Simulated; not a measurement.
Neutral oganesson inside a hard spherical wall (all orbitals vanish at R), configuration held at [Rn] 5f14 6d10 7s2 7p6 and not refilled when levels cross. Method: scalar-relativistic Kohn-Sham, PBE, spin-polarised, spherical densities, point nucleus; computed with a radial shooting solver on a logarithmic mesh with Libxc functionals. Eigenvalues in eV for spin up, with the zero of energy where the potential of the charges vanishes at infinity; a dash marks a level that is unbound or too diffuse for the functional's potential to be trusted. A positive occupied level is held by the wall or, in an anion where self-interaction has pushed it up, behind a barrier. The pressure on the wall is -dE/dV.

R (bohr)	E (hartree)	kinetic (hartree)	e(6p)	e(6d)	e(7s)	e(7p)	e(7d, empty)	e(6f, empty)	pressure (GPa)
free	-54493.0261	79189.868	-111.73	-35.951	-28.626	-7.089	-	-	0
20	-54493.0261	79189.874	-111.73	-35.951	-28.626	-7.089	-	-	< 0.0001
15	-54493.0261	79189.873	-111.73	-35.951	-28.626	-7.089	0.997	2.468	< 0.0001
10	-54493.0259	79189.872	-111.72	-35.939	-28.615	-7.080	1.714	4.581	0.00490
8	-54493.0235	79189.894	-111.60	-35.823	-28.506	-6.984	2.662	6.356	0.131
7	-54493.0157	79189.966	-111.33	-35.560	-28.263	-6.765	3.663	7.650	0.697
6	-54492.9836	79190.180	-110.57	-34.827	-27.597	-6.133	5.583	9.512	3.88
4	-54492.2522	79193.987	-103.52	-28.182	-21.727	1.089	20.509	19.603	174
3.5	-54491.3074	79198.485	-98.343	-23.447	-17.327	7.660	32.346	26.307	543
3	-54488.9177	79209.477	-89.120	-15.056	-8.678	21.308	55.006	38.201	1960
2	-54459.0186	79330.061	-34.716	42.049	69.469	140.84	218.05	118.66	48500

Run times: 11 timed runs behind this took 0.61 to 0.88 s of wall time each (median 0.62 s), on one thread (processor not recorded).
